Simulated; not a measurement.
## Molecular dynamics of Cl2F2GaH3

Input file:

```yaml
crystal:
  periodic: [false, false, false]
  atoms:
    - { symbol: Ga, position_ang: [-0.12208, -0.900069, 0.38507] }
    - { symbol: H, position_ang: [-1.122514, 0.508274, 0.393082] }
    - { symbol: Cl, position_ang: [-1.154281, -2.473088, -0.651391] }
    - { symbol: Cl, position_ang: [0.798278, -1.125805, 2.313452] }
    - { symbol: H, position_ang: [0.82057, 0.995759, -0.863279] }
    - { symbol: F, position_ang: [1.188703, -0.131338, -0.808567] }
    - { symbol: H, position_ang: [-0.586185, 1.218635, -0.080812] }
    - { symbol: F, position_ang: [0.177309, 1.907431, -0.687656] }
basis:
  gaussian: { orbitals: def2-SVP }
hamiltonian:
  xc: pbe
md:
  timestep: 0.5
  n_steps: 200
  ensemble: nve
  temperature: 300.0
  initial_velocities: maxwell_boltzmann
  seed: 4282
```

Command:

```bash
$ dft run input.yaml --threads 2 --pin off --max-ram 3072MiB --backend cpu --events-out ev --progress --plain --runs-dir out
```

It starts at the highest image of a converged band. Of that band: The profile has 2 maxima (images 1, 5) with wells between them (image 4): this band takes more than one step, which may be the mechanism or a detour left from its start path. A vibrational analysis at the climbing image gives one clearly imaginary mode, 664i cm⁻¹: a first-order saddle point.

Output, in part (one step line in 4, the closing report, with atoms numbered from 0):

```
md step     0: t =     0.00 fs  T =   300.0 K  F+E_penalty+E_count = -82866.92655183 eV  E_kin = 0.232668 eV  conserved = -82866.69388383 eV  (27 SCF iters)
md step     4: t =     2.00 fs  T =   247.0 K  F+E_penalty+E_count = -82866.88514839 eV  E_kin = 0.191553 eV  conserved = -82866.69359512 eV  (32 SCF iters)
md step     8: t =     4.00 fs  T =   161.5 K  F+E_penalty+E_count = -82866.81851885 eV  E_kin = 0.125233 eV  conserved = -82866.69328547 eV  (32 SCF iters)
md step    12: t =     6.00 fs  T =   134.6 K  F+E_penalty+E_count = -82866.79771059 eV  E_kin = 0.104400 eV  conserved = -82866.69331031 eV  (32 SCF iters)
md step    16: t =     8.00 fs  T =   164.1 K  F+E_penalty+E_count = -82866.82075775 eV  E_kin = 0.127270 eV  conserved = -82866.69348814 eV  (31 SCF iters)
md step    20: t =    10.00 fs  T =   198.0 K  F+E_penalty+E_count = -82866.84715576 eV  E_kin = 0.153579 eV  conserved = -82866.69357655 eV  (31 SCF iters)
md step    24: t =    12.00 fs  T =   213.9 K  F+E_penalty+E_count = -82866.85929476 eV  E_kin = 0.165856 eV  conserved = -82866.69343918 eV  (30 SCF iters)
md step    28: t =    14.00 fs  T =   240.4 K  F+E_penalty+E_count = -82866.87996262 eV  E_kin = 0.186425 eV  conserved = -82866.69353716 eV  (30 SCF iters)
md step    32: t =    16.00 fs  T =   249.3 K  F+E_penalty+E_count = -82866.88711992 eV  E_kin = 0.193370 eV  conserved = -82866.69375001 eV  (31 SCF iters)
md step    36: t =    18.00 fs  T =   198.6 K  F+E_penalty+E_count = -82866.84742351 eV  E_kin = 0.154012 eV  conserved = -82866.69341176 eV  (28 SCF iters)
md step    40: t =    20.00 fs  T =   181.0 K  F+E_penalty+E_count = -82866.83379094 eV  E_kin = 0.140404 eV  conserved = -82866.69338739 eV  (30 SCF iters)
md step    44: t =    22.00 fs  T =   195.9 K  F+E_penalty+E_count = -82866.84575036 eV  E_kin = 0.151946 eV  conserved = -82866.69380481 eV  (29 SCF iters)
md step    48: t =    24.00 fs  T =   171.6 K  F+E_penalty+E_count = -82866.82625020 eV  E_kin = 0.133076 eV  conserved = -82866.69317455 eV  (31 SCF iters)
md step    52: t =    26.00 fs  T =   230.8 K  F+E_penalty+E_count = -82866.87261737 eV  E_kin = 0.178990 eV  conserved = -82866.69362748 eV  (31 SCF iters)
md step    56: t =    28.00 fs  T =   278.4 K  F+E_penalty+E_count = -82866.90969043 eV  E_kin = 0.215907 eV  conserved = -82866.69378373 eV  (31 SCF iters)
md step    60: t =    30.00 fs  T =   267.0 K  F+E_penalty+E_count = -82866.90038137 eV  E_kin = 0.207093 eV  conserved = -82866.69328805 eV  (31 SCF iters)
md step    64: t =    32.00 fs  T =   310.8 K  F+E_penalty+E_count = -82866.93460617 eV  E_kin = 0.241020 eV  conserved = -82866.69358624 eV  (31 SCF iters)
md step    68: t =    34.00 fs  T =   337.5 K  F+E_penalty+E_count = -82866.95567784 eV  E_kin = 0.261714 eV  conserved = -82866.69396405 eV  (29 SCF iters)
md step    72: t =    36.00 fs  T =   270.7 K  F+E_penalty+E_count = -82866.90310651 eV  E_kin = 0.209910 eV  conserved = -82866.69319694 eV  (27 SCF iters)
md step    76: t =    38.00 fs  T =   283.3 K  F+E_penalty+E_count = -82866.91337929 eV  E_kin = 0.219710 eV  conserved = -82866.69366952 eV  (30 SCF iters)
md step    80: t =    40.00 fs  T =   277.2 K  F+E_penalty+E_count = -82866.90890918 eV  E_kin = 0.215016 eV  conserved = -82866.69389310 eV  (30 SCF iters)
md step    84: t =    42.00 fs  T =   203.8 K  F+E_penalty+E_count = -82866.85116236 eV  E_kin = 0.158075 eV  conserved = -82866.69308756 eV  (31 SCF iters)
md step    88: t =    44.00 fs  T =   232.3 K  F+E_penalty+E_count = -82866.87391669 eV  E_kin = 0.180141 eV  conserved = -82866.69377570 eV  (30 SCF iters)
md step    92: t =    46.00 fs  T =   220.3 K  F+E_penalty+E_count = -82866.86459795 eV  E_kin = 0.170892 eV  conserved = -82866.69370639 eV  (31 SCF iters)
md step    96: t =    48.00 fs  T =   192.5 K  F+E_penalty+E_count = -82866.84240200 eV  E_kin = 0.149305 eV  conserved = -82866.69309662 eV  (30 SCF iters)
md step   100: t =    50.00 fs  T =   259.2 K  F+E_penalty+E_count = -82866.89518400 eV  E_kin = 0.201059 eV  conserved = -82866.69412525 eV  (30 SCF iters)
md step   104: t =    52.00 fs  T =   223.2 K  F+E_penalty+E_count = -82866.86642954 eV  E_kin = 0.173137 eV  conserved = -82866.69329273 eV  (30 SCF iters)
md step   108: t =    54.00 fs  T =   236.2 K  F+E_penalty+E_count = -82866.87676660 eV  E_kin = 0.183209 eV  conserved = -82866.69355712 eV  (30 SCF iters)
md step   112: t =    56.00 fs  T =   262.8 K  F+E_penalty+E_count = -82866.89770951 eV  E_kin = 0.203783 eV  conserved = -82866.69392649 eV  (29 SCF iters)
md step   116: t =    58.00 fs  T =   212.2 K  F+E_penalty+E_count = -82866.85781371 eV  E_kin = 0.164606 eV  conserved = -82866.69320801 eV  (30 SCF iters)
md step   120: t =    60.00 fs  T =   242.9 K  F+E_penalty+E_count = -82866.88236739 eV  E_kin = 0.188353 eV  conserved = -82866.69401414 eV  (29 SCF iters)
md step   124: t =    62.00 fs  T =   199.3 K  F+E_penalty+E_count = -82866.84800127 eV  E_kin = 0.154546 eV  conserved = -82866.69345570 eV  (29 SCF iters)
md step   128: t =    64.00 fs  T =   184.5 K  F+E_penalty+E_count = -82866.83674230 eV  E_kin = 0.143061 eV  conserved = -82866.69368164 eV  (28 SCF iters)
md step   132: t =    66.00 fs  T =   189.0 K  F+E_penalty+E_count = -82866.84030566 eV  E_kin = 0.146569 eV  conserved = -82866.69373622 eV  (28 SCF iters)
md step   136: t =    68.00 fs  T =   163.8 K  F+E_penalty+E_count = -82866.82023261 eV  E_kin = 0.127024 eV  conserved = -82866.69320845 eV  (29 SCF iters)
md step   140: t =    70.00 fs  T =   222.6 K  F+E_penalty+E_count = -82866.86674461 eV  E_kin = 0.172601 eV  conserved = -82866.69414322 eV  (27 SCF iters)
md step   144: t =    72.00 fs  T =   202.6 K  F+E_penalty+E_count = -82866.85024543 eV  E_kin = 0.157138 eV  conserved = -82866.69310700 eV  (29 SCF iters)
md step   148: t =    74.00 fs  T =   261.0 K  F+E_penalty+E_count = -82866.89647181 eV  E_kin = 0.202394 eV  conserved = -82866.69407756 eV  (27 SCF iters)
md step   152: t =    76.00 fs  T =   262.4 K  F+E_penalty+E_count = -82866.89703072 eV  E_kin = 0.203529 eV  conserved = -82866.69350170 eV  (30 SCF iters)
md step   156: t =    78.00 fs  T =   273.7 K  F+E_penalty+E_count = -82866.90566964 eV  E_kin = 0.212297 eV  conserved = -82866.69337285 eV  (29 SCF iters)
md step   160: t =    80.00 fs  T =   325.6 K  F+E_penalty+E_count = -82866.94674575 eV  E_kin = 0.252547 eV  conserved = -82866.69419915 eV  (27 SCF iters)
md step   164: t =    82.00 fs  T =   274.9 K  F+E_penalty+E_count = -82866.90619857 eV  E_kin = 0.213163 eV  conserved = -82866.69303564 eV  (29 SCF iters)
md step   168: t =    84.00 fs  T =   311.3 K  F+E_penalty+E_count = -82866.93555872 eV  E_kin = 0.241435 eV  conserved = -82866.69412351 eV  (26 SCF iters)
md step   172: t =    86.00 fs  T =   268.6 K  F+E_penalty+E_count = -82866.90172229 eV  E_kin = 0.208280 eV  conserved = -82866.69344211 eV  (29 SCF iters)
md step   176: t =    88.00 fs  T =   243.2 K  F+E_penalty+E_count = -82866.88180406 eV  E_kin = 0.188608 eV  conserved = -82866.69319600 eV  (29 SCF iters)
md step   180: t =    90.00 fs  T =   299.7 K  F+E_penalty+E_count = -82866.92645255 eV  E_kin = 0.232400 eV  conserved = -82866.69405276 eV  (28 SCF iters)
md step   184: t =    92.00 fs  T =   257.9 K  F+E_penalty+E_count = -82866.89318484 eV  E_kin = 0.199979 eV  conserved = -82866.69320567 eV  (29 SCF iters)
md step   188: t =    94.00 fs  T =   298.8 K  F+E_penalty+E_count = -82866.92559638 eV  E_kin = 0.231742 eV  conserved = -82866.69385461 eV  (28 SCF iters)
md step   192: t =    96.00 fs  T =   318.1 K  F+E_penalty+E_count = -82866.94046271 eV  E_kin = 0.246669 eV  conserved = -82866.69379354 eV  (29 SCF iters)
md step   196: t =    98.00 fs  T =   271.8 K  F+E_penalty+E_count = -82866.90393389 eV  E_kin = 0.210805 eV  conserved = -82866.69312912 eV  (31 SCF iters)
md step   200: t =   100.00 fs  T =   324.3 K  F+E_penalty+E_count = -82866.94528782 eV  E_kin = 0.251521 eV  conserved = -82866.69376720 eV  (26 SCF iters)
Total energy: -82866.94532441 eV, -3045.3040714393 hartree
Atom 0 at    -0.326876    -0.893200     0.510318 Å, force     0.728135     0.618851    -0.026357 eV/Å
Atom 1 at    -1.070480     0.532467     0.475242 Å, force    -0.087502    -0.006150    -0.100813 eV/Å
Atom 2 at    -1.034898    -2.485915    -0.713873 Å, force    -0.142751    -0.236339    -0.143904 eV/Å
Atom 3 at     0.958837    -1.223817     2.212315 Å, force    -0.161990    -0.122715     0.111556 eV/Å
Atom 4 at     1.180464     0.898532    -0.803270 Å, force    -0.246240    -0.187631    -0.164418 eV/Å
Atom 5 at     1.341799    -0.068136    -0.681805 Å, force     0.032068    -0.199883     0.119258 eV/Å
Atom 6 at    -0.456243     1.495578    -0.433816 Å, force     0.625320     0.600603    -0.454069 eV/Å
Atom 7 at     0.224697     2.015020    -0.957581 Å, force    -0.747039    -0.466735     0.658748 eV/Å
Dipole moment:    -0.184890     0.444305    -0.104119 e Å
```

All steps were run. The conserved energy stayed within 0.13 meV per atom of its start (net change 0.015 meV per atom), so the integration is sound. A run of 0.1 ps of so small a system gives no equilibrium averages. The orbitals stay closed-shell, which can raise the energy where a bond breaks towards radicals; this wasn't checked here.

Between its relaxed ends the band would form Ga1–F8, H2–H7, H5–F8 and break Ga1–H2, H5–F6, H7–F8. These pairs go: Ga1–F8 3.02 → 3.30 Å, H2–H7 1.01 → 1.46 Å, H5–F8 1.13 → 1.48 Å, Ga1–H2 1.73 → 1.61 Å, H5–F6 1.19 → 0.99 Å, H7–F8 1.19 → 1.00 Å. In the last frame they stand as before the step (other bonds may differ from the relaxed reactants and products). It ends as Cl2FGaH2 + FH. Pairs count as bonded within 1.25 times the sum of covalent radii (0.12 Å more for H–H).

Last frame:

```xyz
8
Properties=species:S:1:pos:R:3
Ga -0.327 -0.893 0.510
H -1.071 0.532 0.475
Cl -1.035 -2.486 -0.714
Cl 0.959 -1.224 2.212
H 1.181 0.898 -0.803
F 1.342 -0.068 -0.682
H -0.456 1.496 -0.434
F 0.225 2.015 -0.958
```

Run time: 5.6 min on 2 threads of Intel(R) Xeon(R) Platinum 8375C CPU @ 2.90GHz (Ice Lake) (shared host), peak memory 0.17 GiB.
